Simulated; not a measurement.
Neutral tennessine, configuration [Rn] 5f14 6d10 7s2 7p5 (a chosen configuration; the ground configuration is not known).

All-electron calculation, Dirac Kohn-Sham, exchange-only PBE, spin-unpolarised, spherical densities, finite nucleus; open shells fill j = l - 1/2 first; Fermi nuclear charge, rms radius 6.13 fm (estimated from 0.836 A^(1/3) + 0.57 fm). Program: a radial shooting solver on a logarithmic mesh with Libxc functionals.

Energy parts (eV):
total: -1456327.82
kinetic: 2198585.60
electron-nucleus: -4143397.26
Hartree: 509255.85
exchange: -20772.01

Orbitals (lengths in bohr, moments of r in powers of bohr; r(max) is where P^2 peaks):
orbital  occ.  eigenvalue (eV)    r(max)
1s1/2       2        -216200.6  0.004635
2s1/2       2        -44939.50   0.03164
2p1/2       2        -44031.77   0.01977
2p3/2       4        -30005.12   0.03280
3s1/2       2        -12175.58   0.09198
3p1/2       2        -11682.17   0.08294
3p3/2       4        -8263.825    0.1080
3d3/2       4        -7442.898   0.08127
3d5/2       6        -6895.115   0.08720
4s1/2       2        -3564.156    0.2042
4p1/2       2        -3310.877    0.1979
4p3/2       4        -2322.333    0.2432
4d3/2       4        -1918.738    0.2292
4d5/2       6        -1767.699    0.2404
4f5/2       6        -1240.032    0.1952
4f7/2       8        -1194.946    0.1999
5s1/2       2        -972.8441    0.4047
5p1/2       2        -855.1210    0.4061
5p3/2       4        -562.6767    0.4896
5d3/2       4        -388.7646    0.5022
5d5/2       6        -348.8490    0.5246
6s1/2       2        -201.2629    0.7867
6p1/2       2        -155.6052    0.8168
5f5/2       6        -140.6425    0.5516
5f7/2       8        -131.4977    0.5632
6p3/2       4         -87.2931     1.003
6d3/2       4         -32.4704     1.149
6d5/2       6         -26.2525     1.214
7s1/2       2         -22.5635     1.689
7p1/2       2         -11.2496     1.899
7p3/2       3          -3.8420     2.611

The highest occupied level is 7p3/2 at -3.842 eV. The density falls to 0.001 e/bohr^3 at r = 4.95 bohr. The electron density at the nucleus is 5.551e+07 e/bohr^3.

Timing: the calculation behind this took 0.29 s of wall time on one thread (processor not recorded).
